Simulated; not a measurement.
Initial-state core-level shifts of the rutherfordium ion Rf2+ when its valence configuration changes from [Rn] 5f14 7s2. All-electron calculation, scalar-relativistic Kohn-Sham, BLYP, spin-unpolarised, spherical densities, point nucleus. Program: a radial shooting solver on a logarithmic mesh with Libxc functionals. Shifts are changes of the shell-averaged eigenvalues in eV (positive: less bound).

valence,1s,2s,4p,4f
5f12 7s2 7p2,-21.651,-22.486,-23.020,-23.122
5f12 6d2 7s2,-13.786,-14.436,-15.108,-15.215
5f14 7s1 7p1,-1.907,-1.890,-1.885,-1.884
5f14 6d0.5 7s1.5,+0.859,+0.901,+0.881,+0.881
5f13 6d1 7s2,-6.810,-7.121,-7.449,-7.499
5f13.5 7s2 7p0.5,-5.263,-5.453,-5.588,-5.611
5f13 7s2 7p1,-10.629,-11.022,-11.292,-11.339
5f13 6d2 7p1,-6.847,-7.047,-7.419,-7.470
5f14 6d1 7s1,+1.682,+1.765,+1.727,+1.726

Run times: 10 timed runs behind this needed 0.15 to 0.17 s of wall time each (median 0.16 s), on one thread (processor not recorded).
